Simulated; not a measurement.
Correlation energies from several functionals, in hartree. Species: Rn [Rn]; Ge4+ [Ar] 3d10; B4+ 1s1. Method: non-relativistic Kohn-Sham, exchange-only PBE, spin-polarised, spherical densities, point nucleus; computed with a radial shooting solver on a logarithmic mesh with Libxc functionals. Every spin shell is full or empty, so the densities are truly spherical. Functionals are evaluated on that one density, not self-consistently.

| functional | Rn | Ge4+ | B4+ |
|---|---|---|---|
| PW92 | -8.9884 | -2.6707 | -0.040544 |
| VWN5 | -9.0239 | -2.6835 | -0.040474 |
| Wigner | -4.6446 | -1.5129 | 0 |
| PBE | -5.3197 | -1.4072 | -0.0061837 |
| PBEsol | -5.9489 | -1.6068 | -0.0086847 |
| LYP | -4.6668 | -1.4040 | 0 |
| P86 | -5.9793 | -1.5950 | 0.0041629 |
| PW91 | -5.7026 | -1.5314 | -0.0083007 |
| OP (B88) | -4.5763 | -1.3746 | 0 |
| TPSS | -5.3176 | -1.4102 | 0 |
| revTPSS | -5.3633 | -1.4285 | 0 |
| SCAN | -5.3434 | -1.4002 | 0 |
| r2SCAN | -5.3636 | -1.4087 | 0 |
| Tao-Mo | -5.2005 | -1.3448 | 0 |

Time and hardware: 3 timed runs behind this took 0.05 to 0.24 s of wall time each, on one thread (processor not recorded).
